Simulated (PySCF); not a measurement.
Compound: 3,3,4,4,4-pentafluorobut-1-ene, C4H3F5.
SMILES with atom numbers: `[CH2:1]=[CH:2][C:3]([F:4])([F:5])[C:6]([F:7])([F:8])[F:9]` (hydrogens: H10, H11 on C1; H12 on C2)

Structure optimised with GFN2-xTB, isolated species.

List the bond lengths, angles and torsions at this level.

```tsv
bond	length (pm)	order
C1=C2	131.9	double
C2–C3	150.1	single
C3–F4, C3–F5	135.5	single
C3–C6	155.6	single
C6–F7, C6–F8, C6–F9	133.3	single
C1–H10	107.5	single
C1–H11	107.7	single
C2–H12	107.9	single
```

Bonds in one row agree within 1 pm and their mean is given. Orders are formal, as drawn. A selection of angles:
```tsv
angle	degrees
C1–C2–C3	122.7
C2–C3–F4	111.6
C2–C3–F5	112.8
C2–C3–C6	110.7
F4–C3–F5	106.3
F4–C3–C6	107.7
C3–C6–F7	110.6
C3–C6–F8	112.9
C3–C6–F9	110.3
F7–C6–F8	107.8
```

Dihedral angles: C1–C2–C3–F4 142° (anticlinal); C2–C3–C6–F7 -58° (synclinal). The mirror-image conformer, all signs reversed, is as good.

Of the pairs four or more bonds apart, F5···H11 is among the closest relative to their van der Waals radii: 2.50 Å, 94 % of the sum of Bondi's values. The C–C distances run from 1.319 Å (C1=C2, drawn double) to 1.556 Å (C3–C6, drawn single), a spread of 0.237 Å. The C–F distances run from 1.328 Å (C6–F8, drawn single) to 1.356 Å (C3–F4, drawn single), a spread of 0.028 Å.

Point group: C1 (no symmetry element, even within 0.4 Å). GFN2-xTB frequencies: not computed here. The numbers are those of one conformer.

The PBE0/pcSseg-1 NMR shielding run behind this (12 atoms in its input) took 16 s of wall time on one thread (processor not recorded).
